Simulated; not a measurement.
All-electron atom: the polonium ion Po2+ in [Xe] 4f14 5d10 6s1 6p2 7s1 (not the ground configuration). Calculated with a radial shooting solver on a logarithmic mesh with Libxc functionals: Dirac Kohn-Sham, PW91, spin-unpolarised, spherical densities, finite nucleus; open shells fill j = l - 1/2 first; Fermi nuclear charge, rms radius 5.5628 fm.

Unscreened Slater integrals over Kohn-Sham orbitals (hartree). Large and small components are both included. Empty in this configuration: 6p3/2.

F0(7s1/2,7s1/2): 0.20503
F0(7s1/2,6p1/2): 0.24771
G1(7s1/2,6p1/2): 0.024076
F0(7s1/2,6s1/2): 0.25282
G0(7s1/2,6s1/2): 0.013812
F0(7s1/2,5d5/2): 0.26589
G2(7s1/2,5d5/2): 0.013941
F0(7s1/2,6p3/2): 0.24354
G1(7s1/2,6p3/2): 0.034175
F0(6p1/2,6p1/2): 0.40337
F0(6p1/2,6s1/2): 0.42998
G1(6p1/2,6s1/2): 0.29074
F0(6p1/2,5d5/2): 0.48659
G3(6p1/2,5d5/2): 0.066359
F0(6p1/2,6p3/2): 0.38171
G2(6p1/2,6p3/2): 0.20202
F0(6s1/2,6s1/2): 0.46462
F0(6s1/2,5d5/2): 0.54530
G2(6s1/2,5d5/2): 0.11491
F0(6s1/2,6p3/2): 0.40276
G1(6s1/2,6p3/2): 0.24138
F0(5d5/2,5d5/2): 0.76446
F2(5d5/2,5d5/2): 0.40237
F4(5d5/2,5d5/2): 0.27028
F0(5d5/2,6p3/2): 0.44563
F2(5d5/2,6p3/2): 0.14451
G1(5d5/2,6p3/2): 0.050825
G3(5d5/2,6p3/2): 0.045484
F0(6p3/2,6p3/2): 0.36412
F2(6p3/2,6p3/2): 0.19936

Time and hardware: the calculation behind this took 0.25 s of wall time on one thread (processor not recorded).
